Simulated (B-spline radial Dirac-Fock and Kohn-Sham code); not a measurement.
Auger decay of the L1 hole in Fm

System: neutral fermium, configuration [Rn] 5f10 6d2 7s2 (an excited configuration).

The computed values come from a radial finite-basis atomic code: one-electron (LDA, Dirac) transition rates at Dirac-Fock energies. Kinetic energies are configuration averages from the vacuum level; the two-hole energies are estimated from single-hole states.

| transition | kinetic energy (eV) | width (meV) | share (%) |
| --- | --- | --- | --- |
| L1-L2N6 | 289.2 | 195 | 1.4 |
| L1-L2N7 | 308.2 | 261 | 1.9 |
| L1-L3M3 | 1157.9 | 410 | 3.0 |
| L1-L3M4 | 1793.9 | 3350 | 24.5 |
| L1-L3M5 | 2068.6 | 3940 | 28.7 |
| L1-L3N1 | 4682.7 | 252 | 1.8 |
| L1-L3N4 | 5574.2 | 568 | 4.1 |
| L1-L3N5 | 5644.8 | 653 | 4.8 |
| L1-L3N6 | 6062.9 | 326 | 2.4 |
| L1-L3N7 | 6082.1 | 382 | 2.8 |
| L1-L3O5 | 6542.3 | 135 | 1.0 |
| L1-M1M2 | 13475.3 | 197 | 1.4 |
| L1-M1M3 | 14855.0 | 258 | 1.9 |
| L1-M1M4 | 15495.3 | 183 | 1.3 |
| L1-M1M5 | 15758.5 | 207 | 1.5 |
| L1-M4M5 | 18207.9 | 272 | 2.0 |

Coster-Kronig rates are the weakest part of this model and often come out 1.5 to 2.5 times too large. The listed channels hold 85 % of the non-radiative rate. Summed by principal shells, of 13.7 eV in all: LLM 56.2 %, LLN 20.8 %, LMM 10.5 %, LLO 5.3 %, LMN 4.8 %, LMO 1.1 %.
